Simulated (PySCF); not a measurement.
# Partial charges of `CN[C@]12C=C[C@H]1C=C2`

Species: C7H9N.
Cartesian coordinates in Å at the GFN2-xTB level; atoms count from 1:
```xyz
17
C7H9N angstrom
C      2.2234    0.1808   -0.1448
N      1.1335   -0.4100   -0.8962
C     -0.1677   -0.0756   -0.4131
C     -0.5512    1.3367    0.0379
C     -1.0204    0.9320    1.2127
C     -0.7306   -0.5334    0.9750
C     -1.8080   -1.2314    0.1747
C     -1.3394   -0.8391   -1.0041
H      2.1641   -0.1699    0.8849
H      3.1653   -0.1562   -0.5747
H      2.2089    1.2800   -0.1339
H      1.2040   -0.1621   -1.8793
H     -0.4941    2.2849   -0.4654
H     -1.5079    1.4194    2.0367
H     -0.1692   -1.0990    1.7072
H     -2.6690   -1.7863    0.4976
H     -1.6488   -0.9588   -2.0251
```

Density: PBE0/pcSseg-1 (PySCF); schemes: Mulliken, IAO, Hirshfeld and ESP-fitted. One conformer (not necessarily the lowest) at the GFN2-xTB geometry, without solvent, vibrations or thermal averaging.

Problem. What partial charge does each atom carry?

Solution. In e:

```csv
atom,environment,Mulliken,IAO,Hirshfeld,ESP-fitted
C1,N-methyl carbon,-0.099,-0.304,-0.076,-0.087
N2,secondary amine nitrogen,-0.460,-0.399,-0.169,-0.759
C3,sp3 carbon bound to nitrogen,-0.150,+0.127,+0.053,+0.530
C4,alkene CH carbon,-0.015,-0.197,-0.064,-0.214
C5,alkene CH carbon,-0.036,-0.153,-0.051,-0.274
C6,sp3 carbon at a ring junction,-0.114,-0.136,-0.041,+0.005
C7,alkene CH carbon,-0.046,-0.150,-0.049,-0.129
C8,alkene CH carbon,+0.021,-0.160,-0.056,-0.431
H9,methyl hydrogen,+0.115,+0.145,+0.041,+0.085
H10,methyl hydrogen,+0.112,+0.146,+0.044,+0.107
H11,methyl hydrogen,+0.091,+0.111,+0.024,+0.036
H12,N–H hydrogen,+0.176,+0.242,+0.109,+0.371
H13,vinylic hydrogen,+0.061,+0.143,+0.045,+0.142
H14,vinylic hydrogen,+0.075,+0.146,+0.048,+0.168
H15,methine hydrogen,+0.124,+0.145,+0.045,+0.098
H16,vinylic hydrogen,+0.075,+0.146,+0.048,+0.144
H17,vinylic hydrogen,+0.069,+0.145,+0.049,+0.209
```

Mean size of the charges over all atoms: ESP-fitted 0.223 e, IAO 0.176 e, Mulliken 0.108 e, Hirshfeld 0.060 e. Each set sums to the total charge, 0, to within 0.001 e. The ESP scheme fits charges at the nuclei, held to the total charge, to the electrostatic potential on points at 1.4 to 2.0 times the van der Waals radii.

Lowest charge. All schemes agree: Mulliken N2 (-0.460); IAO N2 (-0.399); Hirshfeld N2 (-0.169); ESP-fitted N2 (-0.759).

Highest charge. The schemes don't all agree: Mulliken H12 (+0.176); IAO H12 (+0.242); Hirshfeld H12 (+0.109); ESP-fitted C3 (+0.530).

Problem. How many electrons does the ESP-fitted scheme count on C1?

Solution. Z − q = 6 − (-0.087) = 6.087.

Problem. Sum the charges by element, for elements with more than one atom.

Solution. 
```tsv
element	atoms	Mulliken	IAO	Hirshfeld	ESP-fitted
C	7	-0.438	-0.973	-0.284	-0.601
H	9	+0.898	+1.372	+0.454	+1.360
```

Cost: the PBE0/pcSseg-1 NMR shielding run behind this (17 atoms in its input) needed 30 s on one thread (processor not recorded).
